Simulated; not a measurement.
Values are calculated unless marked as measured or tabulated.
Bh7+, configuration [Rn] 5f14. Code: a radial shooting solver on a logarithmic mesh with Libxc functionals. Model: scalar-relativistic Kohn-Sham, LDA (Slater exchange, Perdew-Wang correlation), spin-unpolarised, spherical densities, finite nucleus; Fermi nuclear charge, rms radius 5.97 fm (estimated from 0.836 A^(1/3) + 0.57 fm).

Radial electron density D(r) = 4 pi r^2 rho(r):

```
   r/bohr * D(r) (the largest magnitude, 220, reaches the edge; | marks zero)
 0.001475 |                  *
 0.001967 |                       *
 0.002624 |                             *
   0.0035 |                                   *
 0.004668 |                                       *
 0.006225 |                                        *
 0.008303 |                                      *
  0.01107 |                                   *
  0.01465 |                                  *
  0.01954 |                                        *
  0.02607 |                                                  *
  0.03477 |                                                      *
  0.04637 |                                               *
  0.06185 |                                           *
  0.08249 |                                                   *
     0.11 |                                                   *
   0.1456 |                                      *
   0.1942 |                                      *
    0.259 |                                      *
   0.3454 |                     *
   0.4606 |               *
   0.6144 |              *
   0.8195 |         *
    1.093 |    *
    1.446 | *
    1.929 *
    2.572 *
    3.431 *
```

D(r) has 5 maxima, at r = 0.00603, 0.0337, 0.0968, 0.230, 0.528 bohr, and minima at 0.0133, 0.0594, 0.165, 0.446 bohr, inside which lie 1.79, 10.58, 30.23, 62.95 electrons.

The calculation behind this took 0.27 s of wall time on one thread (processor not recorded).
